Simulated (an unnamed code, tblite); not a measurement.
Cost and result up the ladder for AlH2(NMe2) (C2H8AlN) (12 atoms). Charge 0, multiplicity 1. Geometry: PBE0-D4/def2-SVP.

| atom | x (Å) | y (Å) | z (Å) |
| --- | --- | --- | --- |
| Al1 | -0.767 | 0.081 | 1.696 |
| H2 | -1.863 | -1.010 | 2.054 |
| H3 | -0.280 | 1.244 | 2.660 |
| N4 | -0.031 | 0.002 | 0.071 |
| C5 | 0.972 | 0.927 | -0.396 |
| C6 | -0.377 | -0.992 | -0.915 |
| H7 | 1.915 | 0.411 | -0.667 |
| H8 | 1.212 | 1.673 | 0.378 |
| H9 | 0.639 | 1.478 | -1.298 |
| H10 | -1.143 | -1.682 | -0.528 |
| H11 | -0.778 | -0.533 | -1.841 |
| H12 | 0.501 | -1.599 | -1.214 |

The unnamed code on 4 threads of Arm Neoverse V1 on a shared host; xTB runs through tblite. Times are rough, summed over both states, and most runs start from the orbitals of an earlier one. PBE0-D4/def2-TZVP serves as the yardstick here, not as an exact answer. The other state is a triplet.

The xTB rows come from tblite. HOMO above LUMO, or a gap near zero within one spin, warns that the state may not be the lowest or that an electron is smeared out.

xTB has no spin-polarisation term.

| level | functions | wall time |
| --- | --- | --- |
| GFN2-xTB | 29 | - |
| GFN1-xTB | 37 | - |
| PBE-D4/def2-TZVP | 178 | 4.6 s |
| PBE0-D4/def2-TZVP (with forces) | 178 | 6.1 s |
| r2SCAN-D4/def2-TZVP | 178 | 9.4 s |

Problem. Estimate what each level gives for the vertical triplet (eV).

Solution. 
```csv
level,vertical triplet (eV),difference from PBE0-D4/def2-TZVP (eV),remarks
GFN2-xTB,4.48,0.46,–
GFN1-xTB,5.20,1.19,–
PBE-D4/def2-TZVP,3.99,-0.02,gap within one spin near zero (triplet)
PBE0-D4/def2-TZVP (with forces),4.02,0.00,–
r2SCAN-D4/def2-TZVP,3.87,-0.15,–
```
